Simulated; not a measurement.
closo-1,6-C2B4 (C2H6B4), relaxed as a singlet with RKS PBE-D4/def2-SVP, starting from the GFN2-xTB geometry. Force threshold 0.02 eV/Å.

Start:

Cartesian coordinates in Å:
```
C 0.037 -1.000 0.453
B 0.971 0.320 0.628
B -0.704 0.379 0.894
C -0.038 1.000 -0.452
B 0.705 -0.379 -0.894
B -0.969 -0.321 -0.630
H 0.073 -1.981 0.897
H 1.910 0.631 1.238
H -1.388 0.745 1.760
H -0.074 1.981 -0.896
H 1.388 -0.745 -1.760
H -1.910 -0.631 -1.238
```

Question: Estimate the energy that the relaxation releases and the steps that it takes.

Answer: 0.11 eV, in 4 steps; 2.7 s on 4 threads of Arm Neoverse V2 on a shared host. No frequencies were taken in this run, so the end may be a saddle point.

Question: Does the start keep its bonding and symmetry?

Answer: By distances, no bond broke or formed. The bond that changes most is B5–H11, from 1.16 to 1.20 Å (atoms count from 1). Point group D4h at the start, D4h at the end, both within 0.05 Å.

Question: Predict the relaxed structure.

Answer: 
```xyz
12

C     0.037   -0.992    0.449
B     0.983    0.325    0.637
B    -0.714    0.383    0.906
C    -0.037    0.992   -0.449
B     0.714   -0.383   -0.906
B    -0.983   -0.325   -0.637
H     0.074   -1.989    0.900
H     1.953    0.645    1.266
H    -1.419    0.762    1.800
H    -0.074    1.989   -0.900
H     1.419   -0.762   -1.800
H    -1.953   -0.645   -1.266
```
Bond lengths: 8 × B–C 1.63 Å; 4 × B–B 1.72 Å; 4 × B–H 1.20 Å; 2 × C–H 1.10 Å.
